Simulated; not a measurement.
A set of 12 reactions (redistribution), with CCSD(T)/CBS values in kJ/mol:

```
                                                                                                                                                               reaction      ΔE
                                                                                                      `[SiH3]CBC=S` + `[AlH2][SiH2]S` → `S=CBS` + `[AlH2][SiH2]C[SiH3]`   -25.7
                                                                                  `[SiH3][AlH][SiH]1CO1` + `[SiH3]C[SeH]` → `[SiH3][CH2][AlH][SiH3]` + `[SeH][SiH]1CO1`  -117.6
                                                                                            `C[Se]C[SiH3]` + `F[CH]1[NH][AlH]1` → `[SiH3]C[SeH]` + `C[C]1(F)[NH][AlH]1`   -20.6
                                                                                          `N=[C]([SiH3])[InH2]` + `[CH3][GaH][F]` → `[F][GaH][SiH3]` + `C[C](=N)[InH2]`   -12.7
                                                                                                `C[SiH2][SiH](N)Cl` + `C#C[SiH2]O` → `N[SiH](O)Cl` + `C#C[SiH2][SiH2]C`   -23.3
                                                                                    `F[SiH2]N[SiH2]Cl` + `O[SiH2]C#C[SiH2]F` → `F[SiH2]C#C[SiH2]Cl` + `O[SiH2]N[SiH2]F`    -2.1
                                                                                                    `[SiH3]CBC=S` + `C[O][AlH][NH2]` → `CBC=S` + `[NH2][AlH][O]C[SiH3]`    30.6
                                                                                                    `C[SiH2][SiH](N)Cl` + `BCOC(F)F` → `C[SiH2]OC(F)F` + `BC[SiH](N)Cl`  -213.7
                                                                                                      `CN[SiH](Cl)Cl` + `[NH2][InH2]` → `CN[SiH2]Cl` + `[NH2][InH][Cl]`   -26.5
                                                                                              `F[SiH2]N[SiH2]Cl` + `O=[CH][GeH3]` → `O=C[SiH2]Cl` + `F[SiH2][NH][GeH3]`    52.1
`[Cl][Ti]([Cl])([Cl])[c]1ccccc1` + `CC1=CC(C(F)(F)F)=[O+][Ti-]([F])([F])([F])[O]1` → `CC1=CC(C(F)(F)F)=[O+][Ti-]([Cl])([Cl])([Cl])[O]1` + `[F][Ti]([F])([F])[c]1ccccc1`    19.1
                                                                          `C#[C][Ti]([OH])([F])[Cl]` + `N=C=C(F)[SiH3]` → `C#[C][Ti]([OH])([F])[F]` + `N=C=C([SiH3])Cl`   -68.0
```

Program: an electronic-structure code. Geometries: PBE0-D4/def2-TZVP. ΔE: electronic, gas phase. CBS: MP2 limit from def2 TZ/QZ plus the TZ coupled-cluster correction, frozen cores. This one scheme is used for every species. Functionals use def2-TZVPP. B3LYP here is the variant with VWN-RPA as its local correlation; programs differ in this. Elements past krypton have def2 core potentials. For Ga, Ge, In, Se, Ti outer-core shells are correlated without core-valence functions, which leaves a few kJ/mol of doubt a bond. Scalar relativity is left out up to krypton. Each species was taken in one conformer, which may not be the lowest. Close contacts that the SMILES don't draw, and that count in the energies: In···N 2.55 Å in `C[C](=N)[InH2]`.

Problem. Give the mean, mean absolute and largest difference (level minus CCSD(T)/CBS, kJ/mol) for: PBE-D4, r2SCAN-D4, PBE0-D4, B3LYP-D4, ωB97X-V, ωB97M-V, PBE, PBE0, B3LYP, CCSD/def2-TZVPP, CCSD(T)/def2-TZVPP, MP2/def2-QZVPP, SCS-MP2/def2-QZVPP, MP2/CBS(def2). (An estimate is asked.)

Solution. The calculation gave: 
| level | mean | mean absolute | largest |
| --- | --- | --- | --- |
| PBE-D4 | 1.9 | 7.5 | 29.0 |
| r2SCAN-D4 | -0.4 | 3.4 | -8.4 |
| PBE0-D4 | 1.0 | 5.0 | 18.8 |
| B3LYP-D4 | 1.8 | 3.7 | 10.4 |
| ωB97X-V | 0.4 | 2.8 | 10.3 |
| ωB97M-V | -0.5 | 2.2 | 7.1 |
| PBE | 1.7 | 7.2 | 29.6 |
| PBE0 | 0.7 | 4.7 | 19.1 |
| B3LYP | 1.5 | 4.5 | 11.5 |
| CCSD/def2-TZVPP | 0.4 | 1.4 | 3.7 |
| CCSD(T)/def2-TZVPP | 0.3 | 1.4 | 5.0 |
| MP2/def2-QZVPP | -1.3 | 4.1 | -14.8 |
| SCS-MP2/def2-QZVPP | -0.2 | 3.7 | -9.5 |
| MP2/CBS(def2) | -1.4 | 4.1 | -15.0 |

The largest T1 diagnostic in the set is 0.024, for `C#[C][Ti]([OH])([F])[Cl]` (customary mark 0.02).

CCSD(T)/CBS is a level of theory with its own doubt, and the functionals carry their triple-zeta basis error, so these figures describe this set and don't rank the functionals.

Wall-clock times of runs on species here (6 to 18 atoms): PBE-D4/def2-TZVPP single point (44 runs), 0.95 to 7.5 s each on 2 to 11 threads, plus one NVIDIA H100 GPU for 4 of the runs; r2SCAN-D4/def2-TZVPP single point (44 runs), 1.5 to 10 s each on 2 to 11 threads, plus one NVIDIA H100 GPU for 4 of the runs; wB97X-V/def2-TZVPP single point (44 runs), 2.6 to 16 s each on 2 to 11 threads, plus one NVIDIA H100 GPU for 4 of the runs; MP2/def2-QZVPP single point (42 runs), 6 to 42 s each on 2 to 11 threads, plus one NVIDIA H100 GPU for 4 of the runs; PBE0-D4/def2-TZVP relaxation (44 runs), 8 s to 3.4 min each on 2 to 11 threads, plus one NVIDIA H100 GPU for 4 of the runs; PBE0-D4/def2-TZVP vibrational analysis (34 runs), 35 s to 4 min each on 2 to 4 threads, plus one NVIDIA H100 GPU for 2 of the runs. They ran on various AMD EPYC, Arm Neoverse and Intel Xeon processors (where recorded). Some hosts and some GPUs were shared, so the times are rough. The program was a development build.
